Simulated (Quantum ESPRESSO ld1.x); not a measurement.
Lr19+, 84 electrons, occupied as [Hg] 5f4. Calculated with ld1.x of Quantum ESPRESSO 7.5: Dirac Kohn-Sham, PW91, spin-unpolarised, spherical densities, point nucleus; open shells fill j = l - 1/2 first.

Radial electron density D(r) = 4 pi r^2 rho(r):

```
   r/bohr * D(r) (the largest magnitude, 203, reaches the edge; | marks zero)
0.0004873 |    *
0.0006551 |       *
0.0008737 |          *
 0.001175 |              *
 0.001567 |                   *
 0.002106 |                         *
  0.00281 |                                *
 0.003777 |                                       *
 0.005038 |                                            *
 0.006774 |                                              *
 0.009034 |                                            *
  0.01215 |                                         *
   0.0162 |                                       *
  0.02178 |                                            *
  0.02928 |                                                    *
  0.03906 |                                                      *
  0.05251 |                                               *
  0.07004 |                                              *
  0.09416 |                                                      *
   0.1256 |                                                *
   0.1689 |                                   *
   0.2252 |                                        *
   0.3028 |                                  *
   0.4038 |                 *
    0.543 |              *
   0.7242 |          *
   0.9736 |   *
    1.309 |*
    1.746 *
    2.347 *
```

D(r) has 4 maxima, at r = 0.00688, 0.0355, 0.100, 0.242 bohr, and minima at 0.0153, 0.0621, 0.176 bohr, inside which lie 2.16, 10.70, 30.30 electrons.

Time and hardware: the calculation behind this needed 1.7 s (wall time) on one thread (processor not recorded).
